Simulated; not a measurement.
A set of 12 reactions (ligand exchange), with CCSD(T)/CBS values in kJ/mol:

```json
{"reaction": "`[AlH2][S]BS` + `O[SiH2][AlH2]` → `[AlH2][O][SiH2][AlH2]` + `SBS`", "ΔE": "-56.0"}
{"reaction": "`BS[SiH](C)Cl` + H–F → `C[SiH](F)Cl` + `BS`", "ΔE": "-86.5"}
{"reaction": "`ClC[SiH2][GeH3]` + H₂Te → `ClC[SiH2][TeH]` + GeH₄", "ΔE": "-49.8"}
{"reaction": "`BO[SiH2]F` + NH₃ → `N[SiH2]F` + `BO`", "ΔE": "31.8"}
{"reaction": "`[F][In]([Cl])[GeH3]` + HCl → `[Cl][In]([Cl])[GeH3]` + H–F", "ΔE": "-57.5"}
{"reaction": "`[OH][Ga]([SH])[Br]` + CH₃OH → `C[O][Ga]([OH])[SH]` + HBr", "ΔE": "69.3"}
{"reaction": "`N=[C]([AlH2])[SiH3]` + `O[SiH2]S` → `O[SiH2]S[SiH3]` + `N=[CH][AlH2]`", "ΔE": "-71.9"}
{"reaction": "`O[SiH](O)[Si](F)(Cl)Cl` + `C[SiH](O)O` → `C[SiH](O)O[SiH](O)O` + `F[SiH](Cl)Cl`", "ΔE": "-164.1"}
{"reaction": "`[CH3][Ga]([CH3])[SeH]` + `[CH3][Ga]([CH3])[OH]` → `[CH3][Ga]([CH3])[O][Ga]([CH3])[CH3]` + H₂Se", "ΔE": "43.6"}
{"reaction": "`O=C=N[SiH2]O` + `N[Si](O)(F)F` → `O[SiH2]N[Si](O)(F)F` + `N=C=O`", "ΔE": "29.7"}
{"reaction": "`NC[SiH2]S` + `CNC` → `CN(C)[SiH2]S` + CH₃NH₂", "ΔE": "-70.5"}
{"reaction": "`O=COC[SiH3]` + `[OH][Ge][O][SiH3]` → `[SiH3][O][Ge][O][SiH3]` + `COC=O`", "ΔE": "-118.6"}
```

Program: an electronic-structure code. Geometries: PBE0-D4/def2-TZVP. ΔE: electronic, gas phase. CCSD(T)/CBS is the MP2 limit (def2-TZVPP, def2-QZVPP) plus CCSD(T) − MP2 in def2-TZVPP, frozen cores. This one scheme is used for every species. DFT in def2-TZVPP. B3LYP here is the variant with VWN-RPA as its local correlation; programs differ in this. Elements past krypton have def2 core potentials. For Br, Ga, Ge, In, Se, Te outer-core shells are correlated without core-valence functions, which leaves a few kJ/mol of doubt a bond. Scalar relativity is left out up to krypton. Each species was taken in one conformer, which may not be the lowest.

Problem. Give the mean, mean absolute and largest difference (level minus CCSD(T)/CBS, kJ/mol) for: r2SCAN-D4, B3LYP-D4, ωB97X-V, PBE, r2SCAN, B3LYP, HF/def2-TZVPP, CCSD/def2-TZVPP, HF/def2-QZVPP, MP2/def2-QZVPP, SCS-MP2/def2-QZVPP, HF/CBS(def2), MP2/CBS(def2), CCSD/CBS(def2). (An estimate is asked.)

Solution. The program gave:
```json
{"level": "r2SCAN-D4", "mean": "0.9", "mean absolute": "3.2", "largest": "-7.4"}
{"level": "B3LYP-D4", "mean": "-0.1", "mean absolute": "3.7", "largest": "8.3"}
{"level": "ωB97X-V", "mean": "0.4", "mean absolute": "3.5", "largest": "-8.6"}
{"level": "PBE", "mean": "7.7", "mean absolute": "9.9", "largest": "30.9"}
{"level": "r2SCAN", "mean": "1.2", "mean absolute": "3.8", "largest": "-9.9"}
{"level": "B3LYP", "mean": "0.9", "mean absolute": "6.8", "largest": "-22.0"}
{"level": "HF/def2-TZVPP", "mean": "-5.5", "mean absolute": "12.7", "largest": "-33.6"}
{"level": "CCSD/def2-TZVPP", "mean": "-1.9", "mean absolute": "3.6", "largest": "-9.9"}
{"level": "HF/def2-QZVPP", "mean": "-6.2", "mean absolute": "13.1", "largest": "-35.5"}
{"level": "MP2/def2-QZVPP", "mean": "-2.0", "mean absolute": "3.3", "largest": "-8.2"}
{"level": "SCS-MP2/def2-QZVPP", "mean": "-3.0", "mean absolute": "4.2", "largest": "-7.6"}
{"level": "HF/CBS(def2)", "mean": "-6.3", "mean absolute": "13.1", "largest": "-35.8"}
{"level": "MP2/CBS(def2)", "mean": "-1.2", "mean absolute": "4.1", "largest": "-10.2"}
{"level": "CCSD/CBS(def2)", "mean": "-0.7", "mean absolute": "2.2", "largest": "-5.4"}
```

The largest T1 diagnostic in the set is 0.018, for `N=C=O` (customary mark 0.02).

CCSD(T)/CBS is a level of theory with its own doubt, and the functionals carry their triple-zeta basis error, so these figures describe this set and don't rank the functionals.

Wall times of runs on species here (2 to 19 atoms): PBE0-D4/def2-TZVPP single point (47 runs), 0.15 to 7 s each on 2 to 5 threads, plus one NVIDIA H100 GPU for 5 of the runs; r2SCAN-D4/def2-TZVPP single point (47 runs), 0.5 to 9 s each on 2 to 5 threads, plus one NVIDIA H100 GPU for 5 of the runs; wB97X-V/def2-TZVPP single point (47 runs), 0.4 to 15 s each on 2 to 5 threads, plus one NVIDIA H100 GPU for 5 of the runs; MP2/def2-QZVPP single point (36 runs), 4.2 to 39 s each on 2 to 5 threads, plus one NVIDIA H100 GPU for 6 of the runs; PBE0-D4/def2-TZVP relaxation (47 runs), 0.65 s to 4.9 min each on 2 to 5 threads, plus one NVIDIA H100 GPU for 6 of the runs; PBE0-D4/def2-TZVP vibrational analysis (36 runs), 1.2 s to 3.7 min each on 2 to 4 threads, plus one NVIDIA H100 GPU for one of the runs. They ran on various AMD EPYC, Arm Neoverse and Intel Xeon processors (where recorded). Some hosts and some GPUs were shared, and the program was a development build.
